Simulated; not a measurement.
`CN(C)[Si]F` + NH₃ → `CN(C)[Si]N` + H–F  (ligand exchange at the Si–F bond)

Computed with an electronic-structure code on PBE0-D4/def2-TZVP structures; ΔE is electronic, products minus reactants. CCSD(T)/CBS is the MP2 limit (def2-TZVPP, def2-QZVPP) plus CCSD(T) − MP2 in def2-TZVPP, frozen cores. This one scheme is used for every species. Functionals use def2-TZVPP. HSE06 is defined as in plane-wave codes. Each species was taken in one conformer, which may not be the lowest.

CCSD(T)/CBS gives +20.5 kcal/mol.

Question: Another level gave +22.4 kcal/mol. Which?
A. HSE06-D4/def2-TZVPP
B. CAM-B3LYP-D4/def2-TZVPP
C. PBE/def2-TZVPP
D. HF/def2-TZVPP

Answer: B. CAM-B3LYP-D4 22.4, PBE 21.4, HF/def2-TZVPP 23.9, HSE06-D4 19.8 kcal/mol.

Largest T1 diagnostic among the species: 0.013.

From r2SCAN to r2SCAN0 (25 % exact exchange), in def2-TZVPP and without D4, ΔE moves by −0.7 kcal/mol. The D4 term adds −1.7 kcal/mol with B3LYP and −0.9 kcal/mol with PBE0; it sums over pairs of atoms, weighted by their polarisabilities, and B3LYP, whose exchange is more repulsive, gets the larger term. Leaving LDA and LC-ωPBE aside and taking each functional with its dispersion term where it has one, the values, not all of them listed here, spread over 4.0 kcal/mol, from revPBE-D4 to B97M-V. LDA lies −2.2 kcal/mol from PBE without D4.

B3LYP here is the variant with VWN-RPA as its local correlation; programs differ in this.

CCSD(T)/CBS has its own doubt, a few kJ/mol and more with outer-core shells, so smaller differences from it don't rank the levels.

Wall times of runs on species here (2 to 13 atoms): revPBE-D4/def2-TZVPP single point (4 runs), 0.15 to 2.6 s each; PBE0-D4/def2-TZVP vibrational analysis (4 runs), 1.2 s to 3.4 min each. They ran on 2 to 4 threads of various AMD EPYC and Arm Neoverse processors (where recorded). Some hosts were shared with other jobs. The program was a development build.
